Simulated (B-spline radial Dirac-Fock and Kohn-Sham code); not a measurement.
**X-ray scattering factor of Po¹⁴⁺**

System: the Po¹⁴⁺ ion in the configuration [Xe] 4f14 5d2.

Model: configuration-average Dirac-Fock orbitals. Program: a B-spline atomic structure program. f₀ is the Fourier transform of the spherical electron density, S the Waller-Hartree incoherent function, and s = sin θ/λ. The electron scattering factor follows from the Mott-Bethe formula f_e = 0.023934 Å⁻¹·(Z − f₀)/s².

| s (Å⁻¹) | f₀ | S | f_e (Å) |
| --- | --- | --- | --- |
| 0 | 70.000 | 0.000 | – |
| 0.05 | 69.719 | 0.250 | 136.722 |
| 0.1 | 68.890 | 0.972 | 36.163 |
| 0.15 | 67.558 | 2.093 | 17.490 |
| 0.2 | 65.788 | 3.510 | 10.897 |
| 0.25 | 63.663 | 5.117 | 7.788 |
| 0.3 | 61.275 | 6.820 | 6.043 |
| 0.35 | 58.716 | 8.553 | 4.940 |
| 0.4 | 56.071 | 10.275 | 4.178 |
| 0.45 | 53.414 | 11.967 | 3.615 |
| 0.5 | 50.802 | 13.621 | 3.178 |
| 0.6 | 45.876 | 16.805 | 2.535 |
| 0.7 | 41.473 | 19.784 | 2.077 |
| 0.8 | 37.612 | 22.503 | 1.735 |
| 0.9 | 34.231 | 24.946 | 1.471 |
| 1 | 31.251 | 27.146 | 1.262 |
| 1.1 | 28.609 | 29.164 | 1.096 |
| 1.2 | 26.263 | 31.049 | 0.960 |
| 1.4 | 22.368 | 34.534 | 0.753 |
| 1.6 | 19.431 | 37.721 | 0.604 |
| 1.8 | 17.287 | 40.654 | 0.493 |
| 2 | 15.720 | 43.339 | 0.409 |
| 2.5 | 13.048 | 48.851 | 0.272 |
| 3 | 10.862 | 52.750 | 0.194 |
| 3.5 | 8.883 | 55.557 | 0.147 |
| 4 | 7.301 | 57.713 | 0.115 |
| 5 | 5.443 | 60.877 | 0.075 |
| 6 | 4.575 | 63.066 | 0.053 |

f₀ starts at the number of electrons, 70, and has fallen to half at s ≈ 0.88 Å⁻¹. The sum of ⟨r²⟩ over the electrons is 15.33 bohr². For an ion f_e diverges as s goes to zero, because of the net charge.

Values without a named source are computed, but for edge energies of neutral atoms, which are taken from tables.
